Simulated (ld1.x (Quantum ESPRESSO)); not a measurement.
## scandium (Sc) RRKJ: all-electron and pseudo phase curves

Sc (Z = 21), norm-conserving RRKJ (Kleinman–Bylander form), made with ld1.x (Quantum ESPRESSO) 7.5 (PBEsol, scalar-relativistic). Core [Ne], reference 3s2 3p6 3d1 4s0 4p0 (charge +2). Waves: 3s (bound): rc 1.05 bohr; 3p (bound): rc 1.35 bohr; 3d (bound): rc 1.80 bohr. Local part: all-electron potential smoothed inside 1.30 bohr (lloc = -2). Core correction: none. rho0 = 0.02.

The phase is arctan(r·u′/u) with u = r·R(r), unwrapped; energies in Ry, scanned from -7 to 5 Ry. A pole is an energy at which the radial function vanishes at the test radius. The pseudo phase is shifted by a multiple of π to meet the all-electron one at the reference energy, and phase errors are pseudo minus all-electron; the curves can meet again beyond the range given. Levels narrower than the energy grid can be missing from the lists of poles.

```json
{"channel": "s", "radius (bohr)": "1.94", "reference energy (Ry)": "-5.16", "poles, all-electron": "-4.71", "poles, pseudo": "-4.71", "unbroken range about the reference energy with phases within 0.05 rad": "below 0.3", "phase error 1 Ry above the reference energy (rad)": "+0.001"}
{"channel": "p", "radius (bohr)": "1.94", "reference energy (Ry)": "-3.59", "poles, all-electron": "-2.95", "poles, pseudo": "-2.95", "unbroken range about the reference energy with phases within 0.05 rad": "the whole range", "phase error 1 Ry above the reference energy (rad)": "-0.000"}
{"channel": "d", "radius (bohr)": "1.94", "reference energy (Ry)": "-1.31", "poles, all-electron": "-0.27", "poles, pseudo": "-0.24", "unbroken range about the reference energy with phases within 0.05 rad": "below 1.6", "phase error 1 Ry above the reference energy (rad)": "+0.007"}
```

Phases in the d channel:

| E (Ry) | all-electron | pseudo |
| --- | --- | --- |
| -7.00 | 1.353 | 1.354 |
| -6.48 | 1.342 | 1.343 |
| -5.96 | 1.329 | 1.330 |
| -5.44 | 1.313 | 1.314 |
| -4.92 | 1.294 | 1.295 |
| -4.40 | 1.268 | 1.270 |
| -3.88 | 1.234 | 1.236 |
| -3.36 | 1.184 | 1.186 |
| -2.84 | 1.100 | 1.104 |
| -2.32 | 0.929 | 0.934 |
| -1.80 | 0.413 | 0.418 |
| -1.28 | -0.853 | -0.853 |
| -0.76 | -1.393 | -1.389 |
| -0.24 | -1.579 | -1.572 |
| 0.28 | -1.683 | -1.671 |
| 0.80 | -1.765 | -1.744 |
| 1.32 | -1.846 | -1.811 |
| 1.84 | -1.948 | -1.886 |
| 2.36 | -2.099 | -1.981 |
| 2.88 | -2.372 | -2.120 |
| 3.40 | -2.919 | -2.352 |
| 3.92 | -3.650 | -2.769 |
| 4.44 | -4.101 | -3.382 |
| 4.96 | -4.323 | -3.884 |

Time and hardware: the run behind this needed 4.1 s of wall time on one thread (processor not recorded).
